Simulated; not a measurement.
Values are calculated unless marked as measured or tabulated.
Polarisability of neutral bohrium, [Rn] 5f14 6d5 7s2, at imaginary frequency. Level of theory: scalar-relativistic Kohn-Sham, PBE, spin-polarised, spherical densities, finite nucleus; open shells are filled with parallel spins first (spin-orbit coupling, left out, can overturn this in heavy ions); Fermi nuclear charge, rms radius 5.97 fm (estimated from 0.836 A^(1/3) + 0.57 fm) (a radial shooting solver on a logarithmic mesh with Libxc functionals). Response by self-consistent Sternheimer equations with the Hartree and adiabatic LDA kernel, the relativistic mass of each level held fixed and spin-orbit coupling left out.

w (hartree),alpha1(iw) (bohr^3)
0.00266,53.25
0.0143,53.08
0.0360,52.16
0.0697,49.50
0.118,44.24
0.186,36.63
0.280,28.09
0.413,20.18
0.605,13.70
0.892,8.827
1.35,5.361
2.12,3.010
3.59,1.493
6.94,0.5825
17.5,0.1319

Static values: alpha1 = 53.25 bohr^3 (7.891 angstrom^3; uncoupled 110.0). C6 = 681.5, triple-dipole C9 = 24700 atomic units. One-pole (London) frequency 4 C6 / (3 alpha1^2) = 0.320 hartree, against 0.195 for minus the highest occupied eigenvalue. Recommended static value: 38 bohr^3 (Schwerdtfeger and Nagle, 2023 table).

Timing: the calculation behind this took 4.5 s on one thread (processor not recorded).
